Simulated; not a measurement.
Species: Tc4+. Configuration: [Kr] 4d3 (the NIST ground configuration). All-electron calculation, scalar-relativistic Kohn-Sham, PBE, spin-polarised, spherical densities, finite nucleus; open shells are filled with parallel spins first (spin-orbit coupling, left out, can overturn this in heavy ions); Fermi nuclear charge, rms radius 4.4112 fm. Program: a radial shooting solver on a logarithmic mesh with Libxc functionals.

Normalised radial functions P(r) = r R(r), r in bohr:

r         3d down    5s up
0.003556   0.0001   0.0492
0.004705   0.0002   0.0608
0.006225   0.0005   0.0737
0.008237   0.0010   0.0871
0.0109     0.0023   0.0992
0.01431    0.0048   0.1068
0.01893    0.0103   0.1060
0.02504    0.0218   0.0907
0.03314    0.0447   0.0553
0.04384    0.0891  -0.0030
0.05801    0.1706  -0.0780
0.07614    0.3051  -0.1473
0.1007     0.5205  -0.1788
0.1333     0.8185  -0.1299
0.1764     1.1646   0.0109
0.2334     1.4684   0.1866
0.3088     1.6017   0.2723
0.4053     1.4772   0.1613
0.5363     1.1112  -0.1288
0.7096     0.6541  -0.3912
0.9388     0.2859  -0.3681
1.242      0.0858   0.0125
1.63       0.0169   0.4981
2.157      0.0017   0.7623
2.854      0.0001   0.6434
3.777      0.0000   0.3243
4.997      0.0000   0.0903
6.612      0.0000   0.0123

3d down: eigenvalue -296.98 eV, 0 radial nodes, <r> = 0.399 bohr, 90 % of the charge inside 0.635 bohr. 5s up (empty): eigenvalue -38.662 eV, 4 radial nodes at r = 0.0433, 0.173, 0.479, 1.23 bohr, <r> = 2.43 bohr, 90 % of the charge inside 3.44 bohr.

Timing: the calculation behind this took 0.2 s on one thread (processor not recorded).
